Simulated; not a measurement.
**Question.** Name a neutral molecule of B, C, N and H with LUMO energy (B3LYP/def2-TZVPP) between 0.30 and 0.60 eV and size of the dipole moment (B3LYP/def2-TZVPP) between 1.10 and 1.40 D (PBE0-D4/def2-TZVP geometry).

**Answer.** `CC(C)B(N)C(C)C` (0.51 eV, 1.33 D); `CB(C)N` (0.50 eV, 1.27 D); `CNB(C)C` (0.57 eV, 1.34 D); `CCB(N)N` (0.51 eV, 1.15 D). Other molecules can fit too; these were computed, each in one conformer that needn't be the lowest.

B3LYP here is the variant with VWN-RPA as its local correlation; programs differ in this.

Wall-clock times of runs on species here: PBE0-D4/def2-TZVP vibrational analysis (3 runs), 2.2 to 3.6 min each. They ran on 2 to 4 threads of Arm Neoverse V2 (where recorded). Some shared hosts; development build.
